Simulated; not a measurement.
All-electron atom: Db I in [Rn] 5f13 6d4 7s1 7p1 (not the ground configuration).

Calculated with a radial shooting solver on a logarithmic mesh with Libxc functionals: scalar-relativistic Kohn-Sham, BLYP, spin-polarised, spherical densities, finite nucleus; open shells are filled with parallel spins first (spin-orbit coupling, left out, can overturn this in heavy ions); Fermi nuclear charge, rms radius 5.96 fm (estimated from 0.836 A^(1/3) + 0.57 fm).

Energy parts (eV):
part                       energy
total                 -1073456.35
kinetic                1351122.97
electron-nucleus      -2797835.51
Hartree                 389701.78
exchange-correlation    -16445.58

Orbitals (lengths in bohr, moments of r in powers of bohr; <r^-3> diverges for s and p1/2; r(max) is where P^2 peaks):
orbital,occ.,eigenvalue (eV),r(max),<r^4>,<r^-3>,<r^2>
1s up,1,-161648.2,0.006214,9.315e-08,-,0.0001756
1s down,1,-161648.2,0.006214,9.315e-08,-,0.0001756
2s up,1,-31909.89,0.03880,0.00001185,-,0.002575
2s down,1,-31909.80,0.03880,0.00001185,-,0.002575
2p up,3,-25013.61,0.03476,0.00001275,85380,0.002515
2p down,3,-25013.52,0.03476,0.00001275,85380,0.002515
3s up,1,-8393.480,0.1112,0.0004179,-,0.01660
3s down,1,-8393.253,0.1112,0.0004178,-,0.01660
3p up,3,-6533.229,0.1176,0.0005655,21850,0.01900
3p down,3,-6532.983,0.1176,0.0005655,21850,0.01900
3d up,5,-5242.560,0.09689,0.0004477,2103,0.01607
3d down,5,-5242.330,0.09689,0.0004477,2103,0.01606
4s up,1,-2307.218,0.2463,0.007943,-,0.07468
4s down,1,-2307.017,0.2463,0.007943,-,0.07468
4p up,3,-1703.261,0.2703,0.01204,6150,0.09125
4p down,3,-1703.088,0.2703,0.01204,6149,0.09124
4d up,5,-1211.425,0.2727,0.01469,552.7,0.09842
4d down,5,-1211.226,0.2727,0.01468,552.7,0.09841
4f up,7,-730.5230,0.2315,0.01413,128.9,0.09104
4f down,7,-730.2585,0.2315,0.01412,128.9,0.09102
5s up,1,-559.2639,0.4961,0.1224,-,0.2967
5s down,1,-558.5376,0.4960,0.1223,-,0.2965
5p up,3,-362.2313,0.5602,0.2139,1662,0.3889
5p down,3,-361.3945,0.5601,0.2137,1663,0.3887
5d up,5,-189.0581,0.6202,0.3912,128.2,0.5132
5d down,5,-188.1550,0.6201,0.3901,128.3,0.5127
6s up,1,-89.5707,1.017,2.619,-,1.355
6s down,1,-88.2282,1.015,2.575,-,1.345
6p up,3,-41.6599,1.238,7.120,275.9,2.183
6p down,3,-39.8047,1.233,6.933,281.6,2.154
5f up,7,-30.3462,0.7179,1.613,18.59,0.9267
5f down,6,-29.2204,0.7172,1.556,18.74,0.9145
7s up,1,-8.4651,2.522,144.6,-,9.678
6d up,4,-5.8595,1.755,70.76,9.128,6.121
7p up,1,-2.1582,3.709,1050,18.65,24.63

The highest occupied level is 7p up at -2.158 eV. Spin moment in Bohr magnetons: 7. The electron density at the nucleus is 2.138e+07 e/bohr^3 (large components only).

Run time: the calculation behind this took 0.41 s (wall time) on one thread (processor not recorded).
